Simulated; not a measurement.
Values are calculated unless marked as measured or tabulated.
The uranium ion U+, configuration [Rn] 5f1 7s2 7p2 (not the ground configuration). Code: a radial shooting solver on a logarithmic mesh with Libxc functionals. Model: scalar-relativistic Kohn-Sham, LDA (Slater exchange, Perdew-Wang correlation), spin-unpolarised, spherical densities, finite nucleus; Fermi nuclear charge, rms radius 5.8571 fm.

Unscreened Slater integrals over Kohn-Sham orbitals (cm^-1).

\begin{tabular}{lr}
integral & value \\ \hline
F0(7p,7p) & 47432 \\
F2(7p,7p) & 26265 \\
F0(7p,7s) & 52362 \\
G1(7p,7s) & 30254 \\
F0(7p,5f) & 60554 \\
F2(7p,5f) & 12277 \\
G2(7p,5f) & 3109.0 \\
G4(7p,5f) & 2864.2 \\
F0(7p,6p) & 58925 \\
F2(7p,6p) & 16129 \\
G0(7p,6p) & 2760.5 \\
G2(7p,6p) & 3913.7 \\
F0(7s,7s) & 60452 \\
F0(7s,5f) & 75467 \\
G3(7s,5f) & 5204.4 \\
F0(7s,6p) & 72761 \\
G1(7s,6p) & 7657.5 \\
F0(5f,5f) & 154230 \\
F2(5f,5f) & 77609 \\
F4(5f,5f) & 50808 \\
F6(5f,5f) & 37322 \\
F0(5f,6p) & 128070 \\
F2(5f,6p) & 59172 \\
G2(5f,6p) & 40183 \\
G4(5f,6p) & 29828 \\
F0(6p,6p) & 115260 \\
F2(6p,6p) & 63268 \\
\end{tabular}

Derived for the open shells (J is the average intra-shell exchange parameter used in DFT+U). 5f: F4/F2 = 0.655, F6/F2 = 0.481, J = (286 F2 + 195 F4 + 250 F6)/6435 = 6439 cm^-1. 7p: J = F2/5 = 5253 cm^-1.

The run behind this took 0.22 s of wall time on one thread (processor not recorded).
